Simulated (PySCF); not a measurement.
B(F)(Me)2(NH3) (C2H9BFN), SMILES CB(C)F.N (of its parts, which are bonded in the computed structure), neutral, multiplicity 1. Coordinates come from a PBE-D3(BJ)/def2-SVP optimisation.

Method: PBE-D3(BJ)/def2-SVP (PySCF).

Harmonic wavenumbers (cm⁻¹): 156, 184, 201, 245, 250, 308, 356, 368, 507, 678, 679, 757, 764, 815, 824, 952, 1108, 1148, 1215, 1276, 1276, 1385, 1399, 1401, 1411, 1558, 1567, 2941, 2945, 3019, 3021, 3042, 3046, 3363, 3484, 3504. Rotational constants (GHz): 4.189, 4.113, 3.897; symmetry number 1.

Work out the zero-point energy and the ideal-gas rigid-rotor harmonic-oscillator thermochemistry at 298.15 K and 1 atm.

ZPE = ½ Σ hcν = ½ × 51151 cm⁻¹ = 73.12 kcal/mol. H − E(el) = 78.52 kcal/mol. Entropy in cal/(mol K): translation 38.94, rotation 25.97, vibration 16.69, total 81.60. G − E(el) = 54.19 kcal/mol. Cp = 29.50 cal/(mol K).
